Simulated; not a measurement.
Starting geometry of a relaxation: WF3Cl3, start shape: trigonal prismatic.

```xyz
7

W      0.0000     0.0000    -0.1284
Cl     2.0220     0.0000     1.6293
Cl    -1.0110     1.7511     1.6293
Cl    -1.0110    -1.7511     1.6293
F      1.6773     0.0000    -1.5865
F     -0.8387     1.4526    -1.5865
F     -0.8387    -1.4526    -1.5865
```
Charge 0, spin multiplicity 1.

### Question
What does the optimisation end at, by B3LYP (VWN5)/def2-TZVP with def2 ECPs, restricted?

### Answer
After 7 energy evaluations the energy has fallen by 148.7 kcal/mol and the intended bonds are there, in a shape that is trigonal prismatic. The end point (C3v): first-order saddle, 85i cm⁻¹. The lowest imaginary mode moves mainly F5, F6, F7. The symmetry of the start probably held the run here.
Displaced along the imaginary mode, the structure relaxes by a further 15.5 kcal/mol and now the bonds are those of the previous point, in a shape that is octahedral, trans Cl/F, Cl/F, Cl/F (now against before: sorted bond angles differing by up to 45°). The end point (the fac isomer, C3v): minimum.

Final distances W1–Cl2 2.288 Å, W1–Cl3 2.288 Å, W1–Cl4 2.288 Å, W1–F5 1.864 Å, W1–F6 1.864 Å, W1–F7 1.864 Å; angles at W1 87, 87, 87, 90, 90, 90, 90, 90, 90, 93, 93, 93, 176, 176, 176°.

Another start of this set ends 1.50 kcal/mol lower at this level (octahedral, trans Cl/Cl, Cl/F, F/F; that end against this one: sorted bond angles differing by up to 91°; C2v). Spin–orbit coupling is left out, which matters for heavy atoms. Bonds are judged by distance (1.2 times the sum of covalent radii, 1.32 for bridging hydrogen, 1.5 where pieces are held stiffly; atoms across a flat four-ring of two O, N, S or halogen bridges, and doubly bridged s-block atoms, are not joined).
